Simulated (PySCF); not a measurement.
A species of formula C8H12 has this rotational fingerprint, computed with PBE0-D3(BJ)/def2-SVP geometry optimisation, gas phase (PySCF 2.14.0):

* Rotational constants: A = 3352, B = 1560, C = 1156 MHz
* Dipole components: |μa| = 0.26 D, |μb| = 0.13 D, |μc| = 0.03 D
* Inertial defect: -37.48 u·Å²
* κ: -0.63

Problem. Which candidate fits, each taken in the one conformer that was computed?
A. `[CH2:1]=[CH:2][C:3](=[CH2:4])[CH:5]1[CH2:6][CH2:7][CH2:8]1` with C1–C2–C3–C4 -177°, C2–C3–C5–C6 69°, C3–C5–C6–C7 145°, C5–C6–C7–C8 -20°, C6–C7–C8–C5 20°, C3–C5–C8–C7 -143°
B. `[CH2:1]=[C:2](/[CH:3]=[CH:4]/[CH3:5])[CH:6]1[CH2:7][CH2:8]1` with C1–C2–C3–C4 -177°, C1–C2–C6–C7 26°
C. `[CH:1]#[C:2][CH:3]1[CH2:4][CH2:5][CH2:6][CH2:7][CH2:8]1` with C2–C3–C4–C5 180°, C3–C4–C5–C6 -55°, C4–C5–C6–C7 55°, C5–C6–C7–C8 -55°

Solution. A. It is C=CC(=C)C1CCC1, an asymmetric top, point group C1. The candidates at the same level (rigid rotor, commonest isotopes):

```
          SMILES  A (MHz)  B (MHz)  C (MHz)  μa (D)  μb (D)  μc (D)  Δ (u·Å²)  point group           rotor
C=C(/C=C/C)C1CC1     3553     1245    974.9    0.35    0.59    0.05    -29.76           C1  asymmetric top
     C#CC1CCCCC1     4268     1387     1122    0.89    0.00    0.06    -32.53           Cs  asymmetric top
  C=CC(=C)C1CCC1     3352     1560     1156    0.26    0.13    0.03    -37.48           C1  asymmetric top
```

`C#CC1CCCCC1` has A 27 % too high; `C=C(/C=C/C)C1CC1` has B 20 % too low. No structure here is proved a minimum.

Time and hardware: 3 timed runs behind this (PBE0-D3(BJ)/def2-SVP geometry optimisation; inputs of 20 atoms) took 52 s to 3 min of wall time each, on one thread (processor not recorded).
